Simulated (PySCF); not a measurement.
# Working with the constants of AtC

UHF-CCSD(T) constants of AtC, doublet, unpaired electrons π ↑ (basis At x2c-TZVPPall, C x2c-TZVPPall; spin-free X2C with a Gaussian nucleus; PySCF 2.14; masses 209.9871 and 12.0000 u):

```
ωe           : 597.8 cm⁻¹
ωexe         : 2.02 cm⁻¹
Be           : 0.32638 cm⁻¹
αe           : 0.00201 cm⁻¹
De to At + C : 2.57 eV
```

(1) What force constant and bond length do these constants imply?

(2) Estimate the centrifugal constant D from the Kratzer relation and find the Dunham coefficient a1.

Correlated steps freeze 35 core orbitals. These are scalar-relativistic numbers at best; spin–orbit coupling would shift them, the dissociation energy most. The state was picked by a PBE0 search and need not be the measured ground state.

Results:

(1) Reduced mass μred = 11.351 u; k = 5.8918×10⁻⁷·μred·ωe² (u, cm⁻¹, mdyn/Å) = 2.39 mdyn/Å; Re = √(16.8576/(μred·Be)) (u, cm⁻¹, Å) = 2.133 Å.

(2) D = 4Be³/ωe² = 3.89e-07 cm⁻¹; a1 = −1 − αeωe/(6Be²) = -2.88.
